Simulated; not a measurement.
Values are calculated unless marked as measured or tabulated.
Ds, configuration [Rn] 5f14 6d9 7s1 (a chosen configuration; the ground configuration is not known). Code: a radial shooting solver on a logarithmic mesh with Libxc functionals. Model: scalar-relativistic Kohn-Sham, PBEsol, spin-unpolarised, spherical densities, finite nucleus; Fermi nuclear charge, rms radius 6.05 fm (estimated from 0.836 A^(1/3) + 0.57 fm). Some entries of the table are withheld. Estimate them.

| orbital | occ. | eigenvalue (eV) | <r> (bohr) |
|---|---|---|---|
| 1s | 2 | -182861.6 | 0.01016 |
| 2s | 2 | -36886.67 | 0.04263 |
| 2p | 6 | -28084.66 | (1) |
| 3s | 2 | -9828.990 | 0.1111 |
| 3p | 6 | -7474.042 | (2) |
| 3d | 10 | -5985.567 | 0.1107 |
| 4s | 2 | -2770.991 | 0.2371 |
| 4p | 6 | -2008.316 | 0.2648 |
| 4d | 10 | -1441.777 | (3) |
| 4f | 14 | -907.4939 | (4) |
| 5s | 2 | -699.5323 | 0.4698 |
| 5p | 6 | -446.9931 | 0.5418 |
| 5d | 10 | -242.7578 | (5) |
| 6s | 2 | -118.1529 | 0.9746 |
| 5f | 14 | -55.6711 | 0.7520 |
| 6p | 6 | -52.7408 | 1.229 |
| 7s | 1 | -8.0124 | 2.644 |
| 6d | 9 | -5.7411 | 1.940 |

Answer. 
(1) 2p <r> (bohr): 0.04256
(2) 3p <r> (bohr): 0.1202
(3) 4d <r> (bohr): 0.2734
(4) 4f <r> (bohr): 0.2601
(5) 5d <r> (bohr): 0.6137

The calculation behind this needed 0.19 s of wall time on one thread (processor not recorded).
